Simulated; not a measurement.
Reactions of C₂H₉AlSi (`C[CH2][AlH][SiH3]`).

Calculated with an electronic-structure code (gas phase, PBE0-D4/def2-TZVP geometries, no zero-point term in ΔE). CCSD(T)/CBS is the MP2 limit (def2-TZVPP, def2-QZVPP) plus CCSD(T) − MP2 in def2-TZVPP, frozen cores. This one scheme is used for every species. Functionals use def2-TZVPP. For Ge outer-core shells are correlated without core-valence functions, which leaves a few kJ/mol of doubt a bond. Scalar relativity is left out up to krypton. Each species was taken in one conformer, which may not be the lowest.

| reaction | PBE-D4 (eV) | CCSD(T)/CBS(def2) (eV) |
| --- | --- | --- |
| `C[CH2][AlH][SiH3]` + `C#C[SiH3]` → `C#C[SiH2][AlH][SiH3]` + `CC` | -0.66 | -0.36 |
| `C[CH2][AlH][SiH3]` + `[OH][GeH3]` → `CC[O][GeH3]` + `[AlH2][SiH3]` | 0.72 | 0.71 |
| `C[CH2][AlH][SiH3]` + `C[C@]1(Cl)[SiH2][C@@H]1F` → `C[CH2][Al]([F])[SiH3]` + `CC1(Cl)C[SiH2]1` | -2.95 | -3.19 |
| `C[CH2][AlH][SiH3]` + `CO[SiH](F)OC` → `CO[SiH](F)O[SiH3]` + `C[CH2][AlH][CH3]` | -1.73 | -2.05 |
| `C[CH2][AlH][SiH3]` + `C[O][GeH3]` → `CC[O][GeH3]` + `[CH3][AlH][SiH3]` | -0.30 | -0.32 |
| `C[CH2][AlH][SiH3]` + HCl → `[SiH3][AlH][Cl]` + `CC` | -1.84 | -1.92 |

Largest T1 diagnostic: 0.015, for `C#C[SiH2][AlH][SiH3]`.

Wall times of runs on species here: PBE0-D4/def2-TZVP vibrational analysis (11 runs), 1.5 s to 2.9 min each. They ran on 2 to 4 threads of various Arm Neoverse and Intel Xeon processors (where recorded). Some shared hosts; development build.
